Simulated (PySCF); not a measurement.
Highest harmonic wavenumber (cm⁻¹) of eight compounds of closed-shell metals: PBE-D3(BJ) beside B3LYP-D3(BJ), computed with PySCF for isolated molecules in the bases named; differences from unrounded values. The eight are the first of their class met in an unordered collection, after screening for sound electronic states; none was chosen by its value. Each level has its own optimised geometry.

| molecule | basis | B3LYP-D3(BJ) | PBE-D3(BJ) | difference |
|---|---|---|---|---|
| Zn(Br)(NMe2) (C₂H₆BrNZn), SMILES C[N](C)[Zn][Br] | def2-SVP | 3076 | 3023 | -53 |
| BrHSeZn, SMILES [Zn]([Br])[SeH] | def2-SVP | 2395 | 2347 | -48 |
| Al(H)(F)(OEt) (C₂H₆AlFO), SMILES C([O][AlH][F])C | def2-SVP | 3113 | 3062 | -52 |
| Al(Cl)2(SeH) (AlCl2HSe), SMILES [Cl][Al]([Cl])[SeH] | def2-SVP | 2408 | 2357 | -51 |
| Ga(All)(H)2 (C₃H₇Ga), SMILES C=C[CH2][GaH2] | def2-SVP | 3238 | 3186 | -53 |
| Al(H)(Et)(vinyl) (C4H9Al), SMILES [CH](=C)[AlH][CH2]C | def2-SVP | 3172 | 3105 | -67 |
| Ga(Cl)2(OH)(OH2) (Cl2GaH3O2), SMILES O.[OH][Ga]([Cl])[Cl] (of its parts, which are bonded in the computed structure), neutral, multiplicity 1 | def2-SVP | 3868 | 3752 | -116 |
| Ga(F)2(OSiH3) (F2GaH3OSi), SMILES [SiH3][O][Ga]([F])[F] | def2-SVP | 2250 | 2193 | -57 |

PBE-D3(BJ) lies below B3LYP-D3(BJ) in 8 and above it in 0 of the eight; the mean signed difference is -62 and the largest -116 cm⁻¹.
